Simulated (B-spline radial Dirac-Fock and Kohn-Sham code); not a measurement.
## X-ray lines that fill the L1 vacancy in Cf²⁺

System: Cf²⁺, [Rn] 5f10, inside a Watson sphere of charge -2 and radius 2 Å (a model of the Madelung potential; inside it an electron's potential energy is raised by 14.4 eV).

Input of the calculation (task.json; shells as n, l, electrons):

```json
{"items": [{
  "Z": 98,
  "q": 2,
  "cfg": [[1, 0, 2], [2, 0, 2], [2, 1, 6], [3, 0, 2], [3, 1, 6], [3, 2, 10], [4, 0, 2], [4, 1, 6], [4, 2, 10], [4, 3, 14], [5, 0, 2], [5, 1, 6], [5, 2, 10], [5, 3, 10], [6, 0, 2], [6, 1, 6]],
  "A": 251,
  "rrms": 5.8435,
  "watson": [-2, 2.0],
  "do": ["binding", "quiet", "decay"],
  "holes": ["K", "L1", "L2", "L3", "M1", "M2", "M3", "M4", "M5", "N1", "N2", "N3", "N4", "N5", "N6", "N7"]
}]}
```

Launch: `python xray_run.py task.json out`

Method: a relativistic independent-particle model: LDA orbitals of the hole state, radiative multipoles to third order, Auger rates from the Coulomb interaction with a continuum orbital, Dirac-Fock energies. Computed with a radial atomic solver.

```
 line  multipole  energy (eV)  width (meV)  share (%)
L1-L3         E1       6113.9          266       7.82
L1-M2         E1      19665.3         1220       36.0
L1-M3         E1      20893.5          895       26.3
L1-M4         E2      21533.5         64.8       1.90
L1-M5         E2      21770.4         96.0       2.82
L1-N2         E1      24389.7          336       9.88
L1-N3         E1      24722.8          293       8.59
L1-N4         E2      25023.6         11.4      0.336
L1-N5         E2      25083.4         18.5      0.543
L1-O2         E1      25677.2         87.9       2.58
L1-O3         E1      25760.3         78.0       2.29
L1-O4         E2      25878.4         2.27     0.0668
L1-O5         E2      25890.9         3.71      0.109
L1-P2         E1      25985.4         15.1      0.444
L1-P3         E1      25999.1         12.1      0.354
```

The listed lines hold 100.0 % of the radiative rate. The radiative width is 3.41 eV in the length form and 3.44 eV in the velocity form; the two differ because the transition energies are not eigenvalue differences of the potential that gave the orbitals.
